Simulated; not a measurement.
`O[CH2][Zn][I]` + H₂ → `O[CH2][ZnH]` + HI at 298.15 K and 1 bar (hydrogenolysis of a Zn–I bond).

Isolated molecules relaxed with PBE0-D4/def2-TZVP; ΔE leaves out vibrations. CBS: MP2 limit from def2 TZ/QZ plus the TZ coupled-cluster correction, frozen cores. This one scheme is used for every species. def2 core potentials past Kr. For I outer-core shells are correlated without core-valence functions, which leaves a few kJ/mol of doubt a bond. Scalar relativity is left out up to krypton. Each species was taken in one conformer, which may not be the lowest.

| species | CCSD(T)/CBS energy (Eh) | H − E (kJ/mol) | S (J/(mol·K)) |
| --- | --- | --- | --- |
| `O[CH2][Zn][I]` | -2190.88580 | 129.0 | 352.2 |
| H₂ | -1.17544 | 35.1 | 130.4 |
| `O[CH2][ZnH]` | -1893.96502 | 138.6 | 295.4 |
| HI | -298.03592 | 22.7 | 206.5 |

H − E and S are ideal-gas, rigid-rotor, harmonic terms from PBE0-D4/def2-TZVP, for one conformer and one mirror image of each species. For small species the MP2-based limit differs from directly extrapolated CCSD(T) by up to some mEh (0.8 for H₂); such offsets cancel only in part. 1 Eh = 2625.50 kJ/mol, R = 8.31446 J/(mol·K).

**Question.** By hand: ΔE, ΔH, ΔS and ΔG.

**Answer.** ΔE = (-1893.96502) + (-298.03592) − (-2190.88580) − (-1.17544) = 0.06030 Eh = 158.3 kJ/mol. Δ(H − E) = 138.6 + 22.7 − 129.0 − 35.1 = -2.8, so ΔH = 155.5 kJ/mol. ΔS = 295.4 + 206.5 − 352.2 − 130.4 = 19.3 J/(mol·K). ΔG = 155.5 − 298.15 × (19.3)/1000 = 149.7 kJ/mol.

**Question.** By hand: the equilibrium constant, and the temperature at which ΔG would vanish if ΔH and ΔS stayed fixed.

**Answer.** log₁₀ K = −ΔG/(RT ln 10) = -26.2. ΔG = 0 at ΔH/ΔS = 8057 K, far beyond where these terms or the molecules hold.

ΔH outweighs TΔS. A doubt of 5 kJ/mol in ΔE shifts log₁₀ K by 0.9 here. Other conformers and mirror images would add mixing entropy, several J/(mol·K) or more a flexible species. Modes under 60 cm⁻¹, often nearly free rotors, make the harmonic entropy too high. These are equilibria of isolated gas molecules and say nothing of rates. Largest T1 diagnostic: 0.014 (customary marks: 0.02 for closed shells, 0.045 for open ones).

Wall times of runs on species here (2 to 7 atoms): PBE0-D4/def2-TZVP relaxation (4 runs), 0.15 to 30 s each; PBE0-D4/def2-TZVP vibrational analysis (4 runs), 0.15 to 85 s each. They ran on 2 to 4 threads of Arm Neoverse V1 or Intel Xeon at 2.8 GHz (where recorded). Some hosts were shared with other jobs. The program was a development build.
